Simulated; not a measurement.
Coulomb parameter of the 4f shell of the praseodymium ion Pr2+ in the model configuration [Xe] 4f2 6p1, as a second difference U = [E(n + 1) + E(n - 1) - 2 E(n)] / (1)^2 with all orbitals relaxed. "Bare": the charge of the atom changes with n. "Screened": the 6p shell takes up the change at fixed total charge, which measures U(4f,4f) + U(6p,6p) - 2 U(4f,6p). All-electron calculation, Dirac Kohn-Sham, PBE, spin-unpolarised, spherical densities, finite nucleus; open shells are shared between the two j in proportion to 2j + 1; Fermi nuclear charge, rms radius 4.8919 fm. Program: a radial shooting solver on a logarithmic mesh with Libxc functionals.

case         configuration  E - E(n) (eV)
start         [Xe] 4f2 6p1          0.000
bare +1       [Xe] 4f3 6p1        -15.134
bare -1       [Xe] 4f1 6p1         31.421
screened +1       [Xe] 4f3         -7.393
screened -1   [Xe] 4f1 6p2         15.229

U(bare) = 16.287 eV, U(screened by 6p) = 7.836 eV.

Run times: 5 timed runs behind this needed 0.15 to 0.17 s of wall time each (median 0.16 s), on one thread (processor not recorded).
